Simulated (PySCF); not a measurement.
Bonds (- single, = double, # triple, : aromatic): Cl1-C2, C2-Cl3, C2-Ge4, Ge4-C5, C5-C6, C6-C7, C7-C8, C8-C9, C9-Ge4. C2 carries H10; Ge4 carries H11; C5 carries H12, H13; C6 carries H14, H15; C7 carries H16, H17; C8 carries H18, H19; C9 carries H20, H21. H13, H14, H17, H19, H20 are cis to C2 on the ring; H12, H15, H16, H18, H21 are trans to C2 on the ring.

Geometry: PBE0-D3(BJ)/def2-SVP; GIAO absolute shieldings from PySCF 2.14, gas phase, non-relativistic, averaged over equivalent atoms.

At PBE0/pcSseg-1 (251 basis functions, 55 s wall time on 1 thread of an Arm Neoverse V2, shared host):
| atoms | σ (ppm) |
| --- | --- |
| Cl1/Cl3 | 737.6 |
| C2 | 108.8 |
| C7 | 153.7 |
| C6/C8 | 157.3 |
| C5/C9 | 174.2 |
| Ge4 | 1388.2 |
| H10 | 25.85 |
| H11 | 26.92 |
| H14/H19 | 29.24 |
| H16 | 29.69 |
| H15/H18 | 30.01 |
| H17 | 30.11 |
| H12/H21 | 30.16 |
| H13/H20 | 30.16 |

Predict the values at KT2/pcSseg-1 on the same geometry.

Answers


```csv
atoms,σ at KT2/pcSseg-1,change
Cl1/Cl3,711.0,-26.6
C2,103.4,-5.4
C7,150.4,-3.3
C6/C8,153.4,-3.9
C5/C9,170.0,-4.2
Ge4,1391.4,+3.2
H10,25.30,-0.55
H11,26.70,-0.22
H14/H19,29.00,-0.24
H16,29.49,-0.20
H15/H18,29.75,-0.26
H17,29.91,-0.20
H12/H21,29.87,-0.29
H13/H20,29.91,-0.25
```

The largest change is at Cl1/Cl3 (chlorine bonded to C). Cost: 251 basis functions, 65 s wall time on 1 thread of an Arm Neoverse V2, shared host. The order of the carbon signals is the same at both levels.

Relativistic effects, spin–orbit coupling among them, are left out; they matter for Ge and for the light atoms bonded to it. Carbons that carry Cl, above all several Cl atoms, come out too deshielded, partly because spin–orbit coupling is missing.
